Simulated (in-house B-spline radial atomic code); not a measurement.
Successive ionisation energies of polonium; each step leads to the configuration of the next row (after the last: [Kr] 4d5). NIST's values go from ground level to ground level; the uncertainty of those that are theory runs from under 0.1 % in few-electron ions to several per cent in heavy many-electron ones. Computed with a B-spline radial code for spherical atoms: non-relativistic Hartree-Fock, average of the configuration, point nuclei.

This level leaves out relativity, spin-orbit splitting included, which matters for heavy ions.

| ion | configuration | ionisation energy (eV) | tabulated value (eV) | computed minus tabulated (eV) | highest orbital | largest mean radius (bohr) |
| --- | --- | --- | --- | --- | --- | --- |
| Po24+ | [Kr] 4d10 4f14 | 798.1 | 740 | 58.1 | 4f | 0.40931 |
| Po25+ | [Kr] 4d10 4f13 | 850.5 | 800 | 50.5 | 4f | 0.4072 |
| Po26+ | [Kr] 4d10 4f12 | 904.1 | 870 | 34.1 | 4f | 0.40508 |
| Po27+ | [Kr] 4d10 4f11 | ? | ? | ? | ? | ? |
| Po28+ | [Kr] 4d10 4f10 | 1014.5 | 990 | 24.5 | 4f | 0.40075 |
| Po29+ | [Kr] 4d10 4f9 | 1071.4 | 1060 | 11.4 | 4f | 0.39878 |
| Po30+ | [Kr] 4d10 4f8 | 1129.4 | 1120 | 9.4 | 4f | 0.39686 |
| Po31+ | [Kr] 4d10 4f7 | 1188.4 | 1180 | 8.4 | 4f | 0.39491 |
| Po32+ | [Kr] 4d10 4f6 | 1248.5 | 1250 | -1.5 | 4f | 0.39296 |
| Po33+ | [Kr] 4d10 4f5 | 1309.7 | 1320 | -10.3 | 4f | 0.39099 |
| Po34+ | [Kr] 4d10 4f4 | 1371.9 | 1380 | -8.1 | 4f | 0.38902 |
| Po35+ | [Kr] 4d10 4f3 | 1435.2 | 1440 | -4.8 | 4f | 0.38705 |
| Po36+ | [Kr] 4d10 4f2 | 1499.5 | 1510 | -10.5 | 4f | 0.38507 |
| Po37+ | [Kr] 4d10 4f1 | 1564.8 | 1570 | -5.2 | 4f | 0.38309 |
| Po38+ | [Kr] 4d10 | 1876.8 | 1865 | 11.8 | 4d | 0.38111 |
| Po39+ | [Kr] 4d9 | 1938.1 | 1923 | 15.1 | 4d | 0.37944 |
| Po40+ | [Kr] 4d8 | ? | ? | ? | ? | ? |
| Po41+ | [Kr] 4d7 | ? | ? | ? | ? | ? |
| Po42+ | [Kr] 4d6 | 2125.6 | 2115 | 10.6 | 4d | 0.37449 |

Task: Fill in the row of Po27+.

Result: ionisation energy (eV): 958.7; tabulated value (eV): 930; computed minus tabulated (eV): 28.7; highest orbital: 4f; largest mean radius (bohr): 0.40292.

Task: Fill in the row of Po40+.

Result: ionisation energy (eV): 2000.0; tabulated value (eV): 1986; computed minus tabulated (eV): 14.0; highest orbital: 4d; largest mean radius (bohr): 0.37778.

Task: Fill in the row of Po41+.

Result: ionisation energy (eV): 2062.5; tabulated value (eV): 2052; computed minus tabulated (eV): 10.5; highest orbital: 4d; largest mean radius (bohr): 0.37612.

Timing: 20 timed runs behind this took 0.04 to 0.2 s of wall time each (median 0.09 s), on one thread (processor not recorded).
